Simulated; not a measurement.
Reaction (substitution at a C–B bond): `FBC1(F)C=N1` + H₂Se → `FC1([SeH])C=N1` + `BF`

Computed with an electronic-structure code on PBE0-D4/def2-TZVP structures; ΔE is electronic, products minus reactants. CCSD(T)/CBS is the MP2 limit (def2-TZVPP, def2-QZVPP) plus CCSD(T) − MP2 in def2-TZVPP, frozen cores. This one scheme is used for every species. Functionals use def2-TZVPP. For Se outer-core shells are correlated without core-valence functions, which leaves a few kJ/mol of doubt a bond. Scalar relativity is left out up to krypton. Each species was taken in one conformer, which may not be the lowest.

```
         species  BHLYP energy (Eh)
   `FBC1(F)C=N1`         -356.65665
            H₂Se        -2402.73508
`FC1([SeH])C=N1`        -2633.43124
            `BF`         -125.93264
```

(1) Work out ΔE.

Largest T1 diagnostic among the species: 0.013.

Answers

(1) ΔE = (-2633.43124) + (-125.93264) − (-356.65665) − (-2402.73508) = 0.02785 Eh = +73.1 kJ/mol. CCSD(T)/CBS gives +67.8 kJ/mol.

At CCSD(T), def2-SVP lies +9.5 kJ/mol from the extrapolated value and def2-TZVPP −0.5 kJ/mol. In def2-TZVPP, CCSD(T) changes the Hartree–Fock value by −4.4 kJ/mol (the triples alone add −1.4 kJ/mol) and MP2 changes it by −9.8 kJ/mol. The D4 term adds −3.5 kJ/mol with B3LYP and −1.7 kJ/mol with PBE0; it sums over pairs of atoms, weighted by their polarisabilities, and B3LYP, whose exchange is more repulsive, gets the larger term.

B3LYP here is the variant with VWN-RPA as its local correlation; programs differ in this.

Wall times of runs on species here (3 to 8 atoms): PBE0-D4/def2-TZVPP single point (4 runs), 0.3 to 2.5 s each; PBE0-D4/def2-TZVP vibrational analysis (4 runs), 2.1 s to 1.9 min each. They ran on 2 to 4 threads of various AMD EPYC, Arm Neoverse and Intel Xeon processors (where recorded). Some hosts were shared with other jobs. The program was a development build.
